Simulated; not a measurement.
The gradient vanishes at this geometry of BH3(SMe2).

```xyz
13

B     -1.7381     0.0148    -0.0127
H     -1.5419     0.2208     1.1705
H     -2.2342     0.9427    -0.6218
H     -2.2536    -1.0558    -0.2705
C      0.8440    -1.3793     0.2001
S      0.0064    -0.1439    -0.8197
C      0.8708     1.3487    -0.2788
H      1.9010    -1.4497    -0.0853
H      0.7320    -1.1146     1.2595
H      0.3418    -2.3348     0.0070
H      0.7560     1.4635     0.8067
H      1.9283     1.2969    -0.5664
H      0.3873     2.1906    -0.7886
```
Charge 0, spin multiplicity 1.

Task: Is this stationary point a minimum or a saddle point for PBE/def2-TZVP, restricted? Give the evidence from the Hessian.

Result: Minimum. Harmonic wavenumbers (cm⁻¹): 168, 193, 195, 213, 225, 268, 514, 677, 717, 748, 774, 889, 949, 971, 1014, 1059, 1108, 1109, 1282, 1306, 1402, 1409, 1413, 1421, 2395, 2474, 2478, 2983, 2984, 3078, 3081, 3090, 3090.
